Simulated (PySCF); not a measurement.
Write a Z-matrix for `[SiH2](CF)O[SiH2][SiH3]` as optimised with PBE0-D3(BJ)/def2-SVP.

Z-matrix in Å and degrees, rows numbered from 1:
```
F 
C   1  1.3880
Si  2  1.8943  1  107.90
O   3  1.6558  2  107.68  1   -54.88
Si  4  1.6722  3  138.37  2    52.72
Si  5  2.3492  4  110.86  3    41.07
H   2  1.1046  1  109.09  3   122.75
H   2  1.1047  1  108.62  3  -120.42
H   3  1.4901  2  110.03  1  -174.17
H   3  1.4939  2  109.13  1    64.56
H   5  1.4950  4  109.90  3   -81.45
H   5  1.4933  4  107.33  3   161.16
H   6  1.4933  5  110.73  4   -60.34
H   6  1.4969  5  109.34  4   179.16
H   6  1.4966  5  109.99  4    60.06
```

Of the pairs four or more bonds apart, F1···Si5 is among the closest relative to their van der Waals radii: 3.39 Å, 95 % of the sum of Bondi's values. Si5 (oxygen-bound silicon) is tetrahedral (angles from 107.3° to 110.9°). Si3 (oxygen-bound silicon) is tetrahedral (angles from 107.7° to 110.4°). Si6 (SiH3 silicon) is tetrahedral (angles from 108.5° to 110.7°).

Computed with PBE0-D3(BJ)/def2-SVP geometry optimisation, gas phase in PySCF.

Point group: C1 (no symmetry element, even within 0.4 Å). Stationary, but not proved a minimum. One conformer, not necessarily the lowest (F1–C2–Si3–O4 -55°, C2–Si3–O4–Si5 53°, Si3–O4–Si5–Si6 41°).

Cost: the PBE0-D3(BJ)/def2-SVP geometry optimisation behind this (15 atoms in its input) needed 2.4 min of wall time on one thread (processor not recorded).
